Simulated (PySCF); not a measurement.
Species: Os(C5H4Me)(CO)2(GeMe3), C11H16GeO2Os (singlet state).
Bonds: Os1–C2, Os1–C4, Os1–C5, Os1–C6, Os1–C7, Os1–C15, Os1–C17, Os1–Ge19, C2–C3, C2–C4, C2–C7, C4–C5, C5–C6, C6–C7, C15–O16, C17–O18, Ge19–C20, Ge19–C21, Ge19–C22. Hydrogens: H8, H9, H10 on C3; H11 on C4; H12 on C5; H13 on C6; H14 on C7; H23, H24, H25 on C20; H26, H27, H28 on C21; H29, H30, H31 on C22.

NICS is the negative of the GIAO shielding at a point without a nucleus: at the ring centre (0) and 1 Å above and below it (1); zz is the component along the ring normal. Level: GIAO B3LYP/pcSseg-1 (pcSseg-2 on Ge, def2-TZVP on Os) (PySCF, non-relativistic apart from core potentials, gas phase) on the PBE0-D3(BJ)/def2-SVP geometry, one conformer. Atoms past krypton carry core potentials. Spin–orbit coupling is left out although an atom past zinc is present.

Ring bond lengths (Å): C2–C4 1.423, C4–C5 1.436, C5–C6 1.422, C6–C7 1.426, C7–C2 1.439.

Q: Give the NICS values of each ring in ppm.

A: 
```tsv
ring	type	NICS(0)	NICS(1), two faces	NICS(1)zz, two faces	rms pucker (Å)	centre to ring atoms, mean (Å)
C2–C4–C5–C6–C7	5-membered carbocycle	-24.6	-12.0 / -53.6	-30.4 / -57.3	0.00	1.22
```

Q: What can be read from them?

A: 
- C2–C4–C5–C6–C7: mean NICS(1)zz -43.9 ppm, shielded. C2, C4, C5, C6, C7 have four or more neighbours; no verdict on aromaticity is drawn. Os1, outside the ring, lies only 0.94 Å from a NICS(1) probe, which then mostly feels that atom. The two faces differ by 26.9 ppm, so no symmetry operation interchanges them. NICS(0) lies 8 ppm above the mean NICS(1).

Q: At the second NICS(1) probe listed for ring C2–C4–C5–C6–C7, 1 Å off the ring, what do the in-plane components average?

A: The isotropic value is a third of the trace: (3 × -53.6 − (-57.3))/2 = -51.8 ppm.

Q: How do the values depend on the level or the medium?

A: 
| level | NICS(0), C2–C4–C5–C6–C7 | mean NICS(1)zz, C2–C4–C5–C6–C7 |
| --- | --- | --- |
| B3LYP/pcSseg-1 (pcSseg-2 on Ge, def2-TZVP on Os), gas | -24.6 | -43.9 |
| PBE/pcSseg-1 (pcSseg-2 on Ge, def2-TZVP on Os), gas | -23.6 | -44.3 |
| PBE0/pcSseg-1 (pcSseg-2 on Ge, def2-TZVP on Os), gas | -25.0 | -45.5 |

The geometry is the same throughout.

Cost: 3 timed runs behind this (inputs of 31 atoms) took 6.5 to 9.4 min of wall time each, on 2 threads of Intel Xeon at 2.5 GHz. The hosts were shared with other jobs.
